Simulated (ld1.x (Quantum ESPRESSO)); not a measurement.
## praseodymium: ultrasoft pseudisation with PBE, scalar-relativistic reference atom.

ld1.x (Quantum ESPRESSO) 7.5 input, shortened:

```
&input
   title='Pr', zed=59., rel=1, dft='PBE', iswitch=3,
   config='[Xe] 4f3 5d0 6s2 6p0'
 /
 &inputp
   pseudotype=3, tm=.true., lloc=-1, rcloc=1.05,
   nlcc=.true.,
   which_augfun='PSQ', rmatch_augfun_nc=.true.
 /
8
5S  1  0   2.00   0.00  1.95  2.55  0.0
6S  2  0   2.00   0.00  1.95  2.55  0.0
5P  2  1   6.00   0.00  2.90  3.60  0.0
6P  3  1   0.00   0.00  2.90  3.60  0.0
5D  3  2   0.00   0.00  3.40  3.70  0.0
5D  3  2   0.00   2.75  3.40  3.70  0.0
4F  4  3   3.00   0.00  1.10  1.35  0.0
4F  4  3   0.00   5.05  1.10  1.35  0.0
 &test
   configts(1)='4f3 5s2 5p6 5d0 6s2 6p0'
 /
```

All-electron outer shells of the reference configuration (PBE, scalar-relativistic, ld1.x):

```json
{"shell": "4p", "level (eV)": "-215.23", "outermost node (bohr)": "0.32", "outermost maximum (bohr)": "0.60"}
{"shell": "4d", "level (eV)": "-110.50", "outermost node (bohr)": "0.30", "outermost maximum (bohr)": "0.64"}
{"shell": "5s", "level (eV)": "-39.03", "outermost node (bohr)": "0.74", "outermost maximum (bohr)": "1.35"}
{"shell": "5p", "level (eV)": "-21.47", "outermost node (bohr)": "0.79", "outermost maximum (bohr)": "1.53"}
{"shell": "6s", "level (eV)": "-3.46", "outermost node (bohr)": "1.81", "outermost maximum (bohr)": "3.85"}
{"shell": "5d", "level (eV)": "-2.02", "outermost node (bohr)": "0.91", "outermost maximum (bohr)": "2.28"}
{"shell": "4f", "level (eV)": "-1.25", "outermost node (bohr)": "–", "outermost maximum (bohr)": "0.69"}
{"shell": "6p", "level (eV)": "-1.24", "outermost node (bohr)": "2.18", "outermost maximum (bohr)": "5.13"}
```

Calculated quality:

| Quantity | Value |
| --- | --- |
| Configuration tests | test run stopped at test 3 of 7 (negative rho) |
| Lowest eigenvalue of the overlap operator | -1.65 (p channel); it is negative, so in a basis up to 400 Ry S is not positive definite and the file is unfit for use |
| Density cutoff estimated by the generator | 498 Ry |

The ghost test of this file was not conclusive. Its overlap operator is not positive definite in a basis up to 400 Ry (lowest eigenvalue s -0.10, p -1.65), so the file is unfit for use: the generalised eigenproblem breaks down once the basis is large enough, and its test numbers describe a broken file.

Generation and tests took about 1.7 s on one core of a shared server CPU.
